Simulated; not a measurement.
Someone meant to run HF/3-21G run with an electronic-structure code on ammonia borane (H₆BN), singlet, geometry from GFN2-xTB.

The program was given this input:
Input:
```yaml
crystal:
  periodic: [false, false, false]
  atoms:
    - {symbol: B, position_ang: [-0.91491923, 0.11210003, -0.01661920]}
    - {symbol: N, position_ang: [0.73087909, -0.08955061, 0.01327617]}
    - {symbol: H, position_ang: [-1.31399349, -0.64168266, -0.84737361]}
    - {symbol: H, position_ang: [-1.09154966, 1.25500958, -0.29974635]}
    - {symbol: H, position_ang: [-1.29004994, -0.16052617, 1.07999077]}
    - {symbol: H, position_ang: [0.93390981, -1.05286399, 0.25124010]}
    - {symbol: H, position_ang: [1.12008257, 0.53455889, 0.70957279]}
    - {symbol: H, position_ang: [1.10004319, 0.13185843, -0.90352092]}
basis:
  gaussian:
    orbitals: 3-21G.json
hamiltonian:
  xc: hf
accuracy: tight
```
The basis file holds 3-21G in the JSON format of the Basis Set Exchange.

It wrote (shortened):

```
Error: YAML parse error: error: line 17 column 1: unknown variant `tight`, expected one of low, medium, high
  --> <input>:17:1
   |
15 | hamiltonian:
16 |   xc: hf
17 | accuracy: tight
   | ^ unknown variant `tight`, expected one of low, medium, high
```

### Question
Why isn't this the intended calculation, and what should change?

### Answer
accuracy has a value that isn't offered. The program stops before any SCF cycle: `Error: YAML parse error: error: line 17 column 1: unknown variant 'tight', expected one of low, medium, high`. Mend: low, medium or high.
```diff
   xc: hf
-accuracy: tight
```
The mended run converges to -82.16503 Eh.
